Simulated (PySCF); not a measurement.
Cards and structures have been mixed up. Pair them.

Structures:
1. `C#CC[C@H](CC)N[SiH3]`
2. `CC#C[C@@H]1C[Si@@H](F)CC1=S`
3. `CCO[SiH]([SiH3])[SiH3]`

Card P (geometry GFN2-xTB):
- Rotational constants A, B, C: 2.074, 1.022, 0.746 GHz
- HOMO energy (PBE0/pcSseg-1): -6.82 eV
- Point group: C1
- Dipole moment (PBE0/pcSseg-1): 0.82 D

Card Q (geometry GFN2-xTB):
- Rotational constants A, B, C: 1.081, 0.739, 0.511 GHz
- Isotropic shieldings of nuclei other than C and H, by class (GIAO PBE0/pcSseg-1): 372 (1 F), 318 (1 Si), -490 (1 S) ppm
- Point group: C1
- HOMO energy (PBE0/pcSseg-1): -6.34 eV
- Dipole moment (PBE0/pcSseg-1): 3.73 D
- 13C chemical shifts (computed TMS as zero) by class (GIAO PBE0/pcSseg-1): 276.6 (1 C), 90.8 (1 C), 87.7 (1 C), 54.4 (1 C), 42.0 (1 C), 27.9 (1 C), 4.8 (1 C) ppm

Card R (geometry GFN2-xTB):
- Rotational constants A, B, C: 1.701, 1.202, 0.778 GHz
- Static isotropic polarisability (B3LYP/def2-SVPD): 118.2 au
- Dipole moment (B3LYP/def2-SVPD): 1.26 D
- Isotropic shieldings of nuclei other than C and H, by class (GIAO PBE0/pcSseg-1): 323 (1 O), 362 (1 Si), 471 (2 Si) ppm
- 13C chemical shifts (computed TMS as zero) by class (GIAO PBE0/pcSseg-1): 65.5 (1 C), 20.9 (1 C) ppm
- Lowest singlet excitation (TDDFT B3LYP/def2-SVPD): 5.59 eV (222 nm, f = 0.037)

Species are written as SMILES; each is one conformer at its optimised geometry, gas phase, non-relativistic unless stated. Electronic properties by PySCF. NMR classes are plain means over equivalent atoms (diastereotopic ones count apart unless rotation or inversion swaps them), as if these changed places fast.

Question: Which card belongs to which structure?

Answer: P = 1, Q = 2, R = 3. What ties each card to its structure:
- 1 (card P), C6H13NSi, monoisotopic mass 127.1 u, 8 heavy atoms: an asymmetric top with C = 0.746 GHz; dipole 0.82 D.
- 2 (card Q), C7H9FSSi, monoisotopic mass 172.0 u, 10 heavy atoms: 7 C in 7 classes; the least shielded carbon (276.6 ppm) is a thiocarbonyl carbon; an asymmetric top with C = 0.511 GHz, the lowest such constant on the cards; dipole 3.73 D.
- 3 (card R), C2H12OSi3, monoisotopic mass 136.0 u, 6 heavy atoms: 2 C in 2 classes; the least shielded carbon (65.5 ppm) is an sp3 carbon bound to oxygen; an asymmetric top with C = 0.778 GHz, the highest such constant on the cards; polarisability 118.2 au for 74 electrons; dipole 1.26 D.

Wall times: PBE0/pcSseg-1 NMR shielding (3 runs, 18 to 21 atoms), 66 s to 2.2 min each; TDDFT B3LYP/def2-SVPD (18 atoms), 82 s. They ran on one thread of Arm Neoverse N1. This isn't a like-for-like benchmark. The hosts were shared with other jobs.
